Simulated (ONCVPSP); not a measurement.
Np: variants of one ONCV potential

Base potential:

| Quantity | Value |
| --- | --- |
| Element | neptunium |
| Generator | ONCVPSP 4.0.1 |
| Type | optimised norm-conserving Vanderbilt (ONCV) |
| Functional | PBEsol |
| Relativity | scalar-relativistic |
| Frozen core | [Xe] 4f14 |
| Valence charge | 25 |
| Reference configuration | 5d10 5f4 6s2 6p6 6d1 7s2 |
| Partial waves | 6s+7s: rc 2.70 bohr, ncon 4, nbas 8, qcut 5.5 1/bohr, 3 projectors, debl 2 Ha; 6p: rc 3.00 bohr, ncon 4, nbas 7, qcut 5.1 1/bohr, 2 projectors, debl 3 Ha; 5d+6d: rc 1.20 bohr, ncon 3, nbas 7, qcut 13.8 1/bohr, 2 projectors; 5f: rc 1.85 bohr, ncon 4, nbas 9, qcut 7.8 1/bohr, 2 projectors, debl 3.5 Ha |
| Local potential | polynomial inside 0.85 bohr (lpopt 4, dvloc0 3 Ha) |
| Core correction | Teter function, fcfact 4.5, rcfact 1.75 |

Cutoffs, loose and tight: the cutoffs (Ha) at which the residual kinetic energy of the hardest occupied pseudo-wave falls to 1 and 0.1 mHa per electron. They do not see the model core or the augmentation charge, which bear on the density cutoff. Test errors are all-electron minus pseudo excitation energies from the reference, over the configurations 5d10 5f4 6s2 6p6 6d1 7s1; 5d10 5f4 6s2 6p6 6d1 7s0; 5d10 5f4 6s2 6p6 6d0 7s0; 5d10 5f3 6s2 6p6 6d2 7s1. A dash means not determined; rows that change the core or the reference have their own tests. The largest error is taken over the tests solved by every variant that gives reliable tests at all: 5d10 5f3 6s2 6p6 6d2 7s1; 5d10 5f4 6s2 6p6 6d1 7s0; 5d10 5f4 6s2 6p6 6d1 7s1.

A true bound ghost makes a file unfit for plane-wave use even where its test errors are small: the radial tests pick states by their node count and pass the ghost by.

```tsv
change	outcome	cutoff, loose	cutoff, tight	bound ghosts	GHOST(+) flags above zero	largest test error (meV)
base	generated	44 Ha	54 Ha	s, p, f	none	+145
s: qcut 3.3	generated	44 Ha	54 Ha	s, p, f	none	+142
s: qcut 4.1	generated	44 Ha	54 Ha	s, p, f	none	+143
s: qcut 5.1	generated	44 Ha	54 Ha	s, p, f	none	+145
s: qcut 6	generated	44 Ha	54 Ha	s, p, f	none	+145
s: qcut 6.3	generated	44 Ha	54 Ha	s, p, f	none	+145
s: qcut 8.3	generated	44 Ha	54 Ha	s, p, f	none	+145
```

(1) What comes out with this change to the base: s: qcut 7.1?

Results:

(1) outcome: failed: ERROR pspot: first pseudo wave function has node, program will stop. Cause: the optimised pseudo-wave of the first projector has a node, so the radial equation cannot be inverted for a potential.

Reading the sweep of the qcut of the s channel (base included, trends over the rows without a ghost): Bound ghosts are found at 3.3, 4.1, 5.1, 5.5, 6, 6.3, 8.3 1/bohr. Every judged row has one, so this setting neither creates nor removes them. The generation fails at 7.1 1/bohr.

Run times: 8 timed runs behind this (1 unconverged or failed) lasted 0.38 to 7.5 s of wall time each (median 7 s), on one thread (processor not recorded).
